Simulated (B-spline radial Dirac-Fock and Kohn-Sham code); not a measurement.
Pu: input and output of one calculation

ΔSCF core binding energies without Breit or QED terms, calculated with a B-spline atomic structure program. Keys: rel is the Hamiltonian (dirac, or spin-free x2c and nr, where L3 and M5 stand for the whole 2p and 3d shells), method is hf or an exchange,correlation pair (spin-unpolarised, also for the hole states), nuc the nuclear model, radius_factor scales its radius, rmax is the box in bohr, h the logarithmic mesh step, order the B-spline order, points the quadrature points per cell, c_factor scales the speed of light, and damp, ndamp, maxit and tol steer the iteration. The run stops when the commutator error falls below 10·tol·max(1, Z/10), or the numerical noise floor, and the energy has settled to about 1e-8 Ha; the virial ratio is −V/T.

Input (task.json):

```json
{"items": [{"Z": 94, "q": 0, "cfg": [[1, 0, 2], [2, 0, 2], [2, 1, 6], [3, 0, 2], [3, 1, 6], [3, 2, 10], [4, 0, 2], [4, 1, 6], [4, 2, 10], [4, 3, 14], [5, 0, 2], [5, 1, 6], [5, 2, 10], [5, 3, 6], [6, 0, 2], [6, 1, 6], [7, 0, 2]], "A": 244, "rrms": 5.8948, "do": "settings", "holes": ["K", "L3", "M5"],
  "settings": [{"rel": "dirac", "method": "hf", "nuc": "fermi", "radius_factor": 1.0, "rmax": 45.0, "h": 0.3, "order": 7, "points": 10, "c_factor": 10.0, "maxit": 60, "damp": 0.0, "ndamp": 3, "tol": 1e-08}]}]}
```

Command: `python xray2_run.py task.json out`

Ground-state iterations:

```
iter   energy (Ha)        error
   1   -27007.39858706  4.19e+00
   2   -27015.89369457  6.98e-01
   3   -26998.38324945  7.90e-01
   4   -27012.13582828  8.51e-01
   5   -26992.69989689  8.95e-01
   6   -27026.20163680  2.08e-01
   7   -27027.19432425  9.28e-02
   8   -27027.44457413  1.14e-02
   9   -27027.44740755  6.24e-03
  10   -27027.44826664  8.53e-04
  11   -27027.44829644  1.60e-04
  12   -27027.44829785  3.66e-05
  13   -27027.44829797  6.49e-06
  14   -27027.44829797  8.97e-07
```

The ground state converged in 14 iterations, with total energy -27027.44830 Ha, virial ratio 1.99860 and highest orbital energy -4.36 eV. ΔSCF binding energies: K (1s) 105767.2 eV, L3 (2p3/2) 17925.8 eV, M5 (3d5/2) 3896.6 eV.
